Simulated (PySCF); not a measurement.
Run record: excited-state job, Te(eta1-allyl)2, `C=CC[Te]CC=C`.

Computed with TDDFT CAM-B3LYP/def2-SVPD, vertical, gas phase, core orbitals frozen in the response, def2 core potentials past Kr (PySCF 2.14.0, density-fitted response routines). Geometry: PBE0-D3(BJ)/def2-SVP. A driver script takes a list of jobs; this job's settings line and coordinates (Å) are shown.

Command:
```bash
OMP_NUM_THREADS=1 python probes_run.py task.json out
```

Input:
```
{"job": {"kind": "uv", "xc": "CAM-B3LYP", "basis": "def2-SVPD", "ip": false, "nstates": 10}, "charge": 0, "multiplicity": 1}
Te     0.010359    -0.089718    -0.968604
C      1.589008     0.295170     0.494931
C      2.898619    -0.092700    -0.083588
C      3.820503     0.767429    -0.526766
H      1.325436    -0.321321     1.366591
H      1.550001     1.358488     0.766722
H      3.086607    -1.169878    -0.171092
H      3.665478     1.849934    -0.472332
H      4.761743     0.418837    -0.958540
C     -1.591289    -0.266794     0.510137
C     -2.887322     0.086214    -0.118937
C     -3.836302    -0.793045    -0.454411
H     -1.315401     0.437118     1.308882
H     -1.583446    -1.292715     0.901836
H     -3.040713     1.149174    -0.342068
H     -3.715520    -1.864159    -0.262228
H     -4.766302    -0.472632    -0.930283
```

Output:
```
coarse grid: 63832 points
cycle   1  E = -498.8612514611  dE = -2.438e+01  |g| = 3.383e+00  |ddm| = 1.545e+01
cycle   2  E = -489.1696622020  dE =  9.692e+00  |g| = 5.266e+00  |ddm| = 5.430e+01
cycle   3  E = -501.8061921395  dE = -1.264e+01  |g| = 1.122e+00  |ddm| = 5.233e+01
cycle   4  E = -502.1811349256  dE = -3.749e-01  |g| = 6.635e-01  |ddm| = 3.214e+00
cycle   5  E = -502.2916414685  dE = -1.105e-01  |g| = 1.761e-01  |ddm| = 1.134e+00
cycle   6  E = -502.3015509615  dE = -9.909e-03  |g| = 5.360e-02  |ddm| = 3.990e-01
cycle   7  E = -502.3026387803  dE = -1.088e-03  |g| = 1.881e-02  |ddm| = 1.805e-01
cycle   8  E = -502.3028019525  dE = -1.632e-04  |g| = 6.133e-03  |ddm| = 5.984e-02
cycle   9  E = -502.3028133054  dE = -1.135e-05  |g| = 2.310e-03  |ddm| = 1.624e-02
cycle  10  E = -502.3028151391  dE = -1.834e-06  |g| = 5.665e-04  |ddm| = 4.669e-03
final grid: 135016 points
cycle  11  E = -502.3028020164  dE = -1.253e-07  |g| = 4.437e-04  |ddm| = 6.381e-03
cycle  12  E = -502.3028020215  dE = -5.141e-09  |g| = 4.773e-04  |ddm| = 1.871e-03
cycle  13  E = -502.3028020810  dE = -5.952e-08  |g| = 5.028e-05  |ddm| = 7.690e-04
cycle  14  E = -502.3028020821  dE = -1.107e-09  |g| = 2.362e-05  |ddm| = 1.322e-04
cycle  15  E = -502.3028020825  dE = -3.878e-10  |g| = 1.074e-05  |ddm| = 8.555e-05
converged SCF energy = -502.3028020825

Static polarisability (au): isotropic 126.156, principal 95.627 96.422 186.421

Singlet excitations
state   eV       nm        f      main configurations
  1   3.6259    341.9   0.00005   H->L 0.92
  2   4.3674    283.9   0.01735   H->L+1 0.96
  3   5.4513    227.4   0.02383   H->L+2 0.92
  4   5.7085    217.2   0.00318   H-1->L 0.72, H->L+3 0.23
  5   5.7909    214.1   0.10503   H->L+4 0.81
  6   5.9241    209.3   0.02090   H->L+3 0.68, H-1->L 0.18
  7   5.9363    208.9   0.12697   H-2->L 0.81
  8   6.0809    203.9   0.00665   H->L+5 0.67, H->L+6 0.16, H-2->L+1 0.08
  9   6.1994    200.0   0.97050   H-1->L+1 0.89
 10   6.4856    191.2   0.00318   H-2->L+1 0.61, H->L+6 0.24

Triplet excitations (Tamm-Dancoff, eV): 3.1325 3.7615 4.0529 4.1147
```

The SCF starts on a coarse grid where the log names one; the energy can jump when the final grid takes over, and dE then counts from the start density on the new grid. H and L stand for HOMO and LUMO; the number after each pair is its weight.

Question: Give S1 in cm⁻¹ and kJ/mol.

Answer: 3.6259 eV × 8065.54 = 29245 cm⁻¹; × 96.485 = 349.8 kJ/mol.

Main results: HOMO -7.04 eV, LUMO 0.16 eV; lowest singlet 3.63 eV; lowest triplet 3.13 eV (Tamm–Dancoff); mean polarisability 126.2 au.

Atoms past krypton carry effective core potentials; spin–orbit coupling is left out.

Question: Estimate the wall time. Hardware: Arm Neoverse N1, one thread (shared host). And the peak memory of the process?

Answer: About 2.5 min (density and orbital grids were written too), with 1.2 GiB resident at the peak, the Python interpreter and its libraries included.

One conformer stands for the species.
Labels such as C1 count atoms from 1, the log's own numbers from 0.
